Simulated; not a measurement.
C2H6BFSi can be A, `B[C@@H]1C[Si@@H]1F`, or B, `B[SiH](F)C=C`.

Isolated molecules relaxed with PBE0-D4/def2-TZVP; ΔE leaves out vibrations. CCSD(T)/CBS is the MP2 limit (def2-TZVPP, def2-QZVPP) plus CCSD(T) − MP2 in def2-TZVPP, frozen cores. DFT in def2-TZVPP. B3LYP here is the variant with VWN-RPA as its local correlation; programs differ in this. Each species was taken in one conformer, which may not be the lowest.

Which isomer does CCSD(T)/CBS put lower? Give the gap. (An estimate is asked.)

The program gave: A, by 31.9 kJ/mol.

Give E(B) − E(A) in kJ/mol with PBE-D4, B2PLYP, r2SCAN-D4, PBE0-D4, B3LYP-D4, MP2/def2-TZVPP, HF/def2-TZVPP. (An estimate is asked.)

The program gave: PBE-D4 49.0, B2PLYP 29.7, r2SCAN-D4 48.3, PBE0-D4 49.7, B3LYP-D4 24.5, MP2/def2-TZVPP 49.4, HF/def2-TZVPP -9.6. The order is the other way round with HF/def2-TZVPP.

Largest T1 diagnostic: 0.012.

In def2-TZVPP, CCSD(T) changes the Hartree–Fock value by +39.9 kJ/mol (the triples alone add +4.7 kJ/mol) and MP2 changes it by +59.0 kJ/mol.

Wall-clock times of runs on species here (11 atoms): PBE-D4/def2-TZVPP single point (2 runs), 2.6 to 4.2 s each; CCSD(T)/def2-TZVPP single point (2 runs), 2.3 to 3.3 min each. They ran on 4 threads of Arm Neoverse N1 or Arm Neoverse V1. The hosts were shared, so the times are rough. The program was a development build.
